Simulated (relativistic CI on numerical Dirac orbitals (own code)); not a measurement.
# Rg LXXVIII: q coefficients and field-shift factors

These numbers are calculated, not measured: Dirac-Coulomb-Breit CI, orbitals from a KLI potential per configuration, derivatives by finite differences, unscaled Slater integrals, QED left out (own radial code, finite nucleus).

Configuration list (outside the closed core [Ar] 3d10): 4s2 4p4, 4s2 4p3 4d, 4s 4p5, 4s2 4p2 4d2, 4s2 4p3 4f, 4p6, 4s 4p4 4d, 4s2 4p2 4f2. Levels of other configurations are missing.

With x = (α/α₀)² − 1 an excitation energy changes as ω = ω₀ + qx; K = 2q/ω₀ is the relative enhancement. Terms are leading LS components, so labels can repeat. The field-shift factor is F = δν/δ⟨r²⟩ for the transition from the lowest level.

Lowest level 4s2 4p4 3P_2.

```csv
Level,ω₀ (cm⁻¹),q (cm⁻¹),K,F (GHz/fm²)
4s2 4p4 1S_0,129578,5905,0.0911,32.8
4s2 4p3 4d 3D°_2,2410518,213300,0.177,516
4s2 4p3 4d 3P°_0,2457492,217500,0.177,526
4s2 4p3 4d 3D°_1,2472927,221800,0.179,474
4s2 4p3 4d 3F°_3,2473013,215500,0.174,531
4s2 4p3 4d 3F°_4,3723971,1.579e+06,0.848,885
4s2 4p3 4d 3D°_2,3805698,1.602e+06,0.842,772
4s2 4p3 4d 3D°_3,3952681,1.603e+06,0.811,863
4s2 4p3 4d 3D°_1,4012324,1.608e+06,0.801,853
4s2 4p2 4d2 3F_2,4839602,461400,0.191,872
4s2 4p2 4d2 3P_0,4978159,472600,0.19,879
4s2 4p2 4d2 3F_3,6201981,1.814e+06,0.585,1210
4s2 4p2 4d2 1G_4,6222109,1.763e+06,0.567,1260
4s2 4p2 4d2 3P_2,6266162,1.828e+06,0.583,1210
4s2 4p2 4d2 3P_1,6313019,1.854e+06,0.587,1190
4s2 4p3 4f 3F_3,6424060,1.649e+06,0.513,1190
4s2 4p3 4f 3F_2,6463137,1.705e+06,0.528,1050
4s2 4p3 4f 3D_1,6489105,1.64e+06,0.505,1180
4s2 4p3 4f 3G_4,6561838,1.695e+06,0.517,1270
4s2 4p3 4f 3G_5,6869565,2e+06,0.582,1450
4s2 4p3 4f 3F_3,6874503,2.013e+06,0.586,1380
4s2 4p3 4f 3F_4,6888659,2.029e+06,0.589,1440
4s2 4p3 4f 1D_2,6987552,2.031e+06,0.581,1410
```

At this charge energies of transitions that change n are usually good to better than 1 %, and those within a shell (Δn = 0) to a few per cent.
